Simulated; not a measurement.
The numbers below are computed, except where a source is named.
Ts I, 117 electrons, occupied as [Rn] 5f14 6d10 7s2 7p5 (a chosen configuration; the ground configuration is not known). Level of theory: scalar-relativistic Kohn-Sham, LDA (Slater exchange, Perdew-Zunger correlation), spin-polarised, spherical densities, point nucleus; open shells are filled with parallel spins first (spin-orbit coupling, left out, can overturn this in heavy ions) (a radial shooting solver on a logarithmic mesh with Libxc functionals).

Unscreened Slater integrals over Kohn-Sham orbitals (cm^-1). They are taken over the spin-up orbitals.

| integral | value |
|---|---|
| F0(7p,7p) | 69764 |
| F2(7p,7p) | 37663 |
| F0(7p,7s) | 81516 |
| G1(7p,7s) | 37058 |
| F0(7p,6d) | 85885 |
| F2(7p,6d) | 28842 |
| G1(7p,6d) | 11391 |
| G3(7p,6d) | 9451.8 |
| F0(7s,7s) | 106730 |
| F0(7s,6d) | 120090 |
| G2(7s,6d) | 40581 |
| F0(6d,6d) | 146270 |
| F2(6d,6d) | 78799 |
| F4(6d,6d) | 53539 |

Derived for the open shells (J is the average intra-shell exchange parameter used in DFT+U). 7p: J = F2/5 = 7533 cm^-1.

The run behind this needed 0.81 s of wall time on one thread (processor not recorded).
